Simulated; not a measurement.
The numbers below are computed, except where a source is named.
Correlation energies from several functionals, in hartree. Species: Ge2+ [Ar] 3d10 4s2; As3+ [Ar] 3d10 4s2; Kr [Kr]; Tc [Kr] 4d5 5s2; Ac+ [Rn] 7s2. Code: a radial shooting solver on a logarithmic mesh with Libxc functionals. Model: non-relativistic Kohn-Sham, exchange-only PBE, spin-polarised, spherical densities, point nucleus. Every spin shell is full or empty, so the densities are truly spherical. Functionals are evaluated on that one density, not self-consistently.

functional     Ge2+     As3+       Kr       Tc      Ac+
PW92        -2.7667  -2.8158  -3.2665  -3.9336  -9.2502
Wigner      -1.6034  -1.6098  -1.9075  -2.1778  -4.7462
Chachiyo    -2.7262  -2.7757  -3.2189  -3.8745  -9.1531
LYP         -1.4781  -1.4963  -1.7484  -2.0760  -4.7841
P86         -1.6551  -1.6802  -2.0036  -2.4413  -6.1477
OP (B88)    -1.4258  -1.4454  -1.6873  -2.0002  -4.6887
SCAN        -1.4702  -1.4884  -1.7581  -2.1576  -5.5083
B95         -1.7605  -1.7970  -2.1093  -2.5921  -6.8181
Tao-Mo      -1.3898  -1.4111  -1.6824  -2.0600  -5.3432

Timing: 5 timed runs behind this took 0.15 to 0.29 s of wall time each (median 0.16 s), on one thread (processor not recorded).
